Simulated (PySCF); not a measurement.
Atom-mapped SMILES (the numbers label the heavy atoms): `[CH3:1][CH2:2][c:3]1[cH:4][o:5][c:6]([SiH3:7])[cH:8]1` (H(Xn): hydrogen on atom n).

Theory: σ from GIAO-PBE0/pcSseg-1, geometry from GFN2-xTB, in PySCF 2.14.0 with density-fitted response routines (a single conformation, non-relativistic Hamiltonian, no solvent, equivalent nuclei averaged).

Shifts are taken against calculated references (same method and geometry level): ¹³C vs TMS.

**Question.** Do the ¹³C shifts follow the atomic charges (in e)? Tabulate both.

**Answer.** 
| atoms | hybridisation | δ (ppm) | σ para (ppm) | Hirshfeld | IAO | Mulliken | ESP-fitted |
| --- | --- | --- | --- | --- | --- | --- | --- |
| C6 | sp2 | 153.2 | -225 | -0.05 | -0.13 | -0.05 | +0.04 |
| C4 | sp2 | 151.2 | -218 | +0.00 | -0.01 | +0.21 | -0.07 |
| C3 | sp2 | 135.8 | -213 | -0.03 | -0.05 | -0.31 | -0.10 |
| C8 | sp2 | 131.9 | -198 | -0.09 | -0.21 | -0.11 | -0.30 |
| C2 | sp3 | 22.9 | -80 | -0.06 | -0.26 | -0.11 | +0.11 |
| C1 | sp3 | 22.0 | -81 | -0.12 | -0.41 | -0.27 | -0.12 |

Correlation coefficients of δ with charge over these carbons: Hirshfeld +0.65, IAO +0.84, Mulliken +0.43, ESP-fitted -0.28; with the paramagnetic shielding -1.00. Among the 4 sp2 carbons alone: Hirshfeld +0.56, IAO +0.48, Mulliken +0.68, ESP-fitted +0.86. With so few points, grouped by hybridisation, these coefficients are fragile. Charge is one influence among several: hybridisation and low-lying excitations act through the paramagnetic term.

Shifts are as computed. Against solution values, carbons near 30 ppm lie about +3 ppm off and those near 130 ppm about +5 ppm. Of 1211 compounds with measured shifts, 218 miss one by over three times the rms of a fit or turn the order of signals round; such compounds aren't used in these exercises.

Cost: the PBE0/pcSseg-1 NMR shielding run behind this (18 atoms in its input) needed 30 s (wall time) on one thread of Arm Neoverse V2, with a peak memory of 0.85 GiB. The host was shared, so the time is rough.
